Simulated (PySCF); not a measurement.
2-bromo-3-chloro-1-propene, C3H4BrCl, SMILES C=C(Br)CCl, point group Cs.

Force field and properties: B3LYP/pcSseg-1 (PySCF, grid level 2). Vibrational terms come from second-order perturbation theory with semi-diagonal cubic constants, by steps of ±0.6 along the normal coordinates of each isotopologue. The parent has the commonest isotopes.

Equilibrium geometry (Å):

| atom | x | y | z |
| --- | --- | --- | --- |
| C1 | 1.4263 | -0.0362 | -0.1968 |
| C2 | 0.2310 | 0.4423 | 0.1072 |
| Br3 | 0.0322 | 2.2541 | 0.7310 |
| C4 | -1.1062 | -0.2350 | 0.0456 |
| Cl5 | -1.0317 | -1.9505 | -0.5329 |
| H6 | 2.3222 | 0.5680 | -0.1058 |
| H7 | 1.5219 | -1.0599 | -0.5477 |
| H8 | -1.7727 | 0.2980 | -0.6364 |
| H9 | -1.5687 | -0.2568 | 1.0352 |

Task: Give the equilibrium and ground-state rotational constants (MHz) of parent; ²H at 8.

Result: 
```tsv
species	Ae	Be	Ce	A0	B0	C0	Δ0 (u Å²)	harmonic ZPE (cm⁻¹)
parent	7753	961.62	860.12	7677.1	956.84	855.32	-3.142	13483
²H at 8	7465.4	958.38	856.09	7392	953.72	851.38	-4.669	12753
```

Δ0 = Ic − Ia − Ib from the ground-state constants.

Task: How is the parent's vibrational correction B0 − Be made up?

Result: 
| axis | harmonic | Coriolis | cubic | total (MHz) |
| --- | --- | --- | --- | --- |
| a | 13.8 | -14.7 | -75 | -75.9 |
| b | 0.576 | -0.28 | -5.08 | -4.78 |
| c | 0.257 | -0.091 | -4.97 | -4.8 |

Task: And its quartic centrifugal distortion constants from the harmonic force field?

Result: Asymmetric top, A reduction, Ir representation: ΔJ = 0.0488 kHz, ΔJK = 0.0727 kHz, ΔK = 13.3 kHz, δJ = 0.00623 kHz, δK = 0.293 kHz.

Task: Which nuclear quadrupole couplings χaa, χbb, χcc (MHz) does the parent show, at equilibrium and averaged?

Result: 79Br at 3: 493.1, -214.4, -278.7 and 489.9, -212.8, -277.1; 35Cl at 5: -72.6, 30.9, 41.7 and -72.2, 31.0, 41.2.

A mode lies under 250 cm⁻¹, where this perturbation treatment is rough. Internal rotors are held in one well.

Cost: the PySCF run behind this (9 atoms in its input) took 29 min of wall time on one thread of AMD EPYC 7B13, with a peak memory of 0.78 GiB. The host was shared with other jobs, which can slow a run.
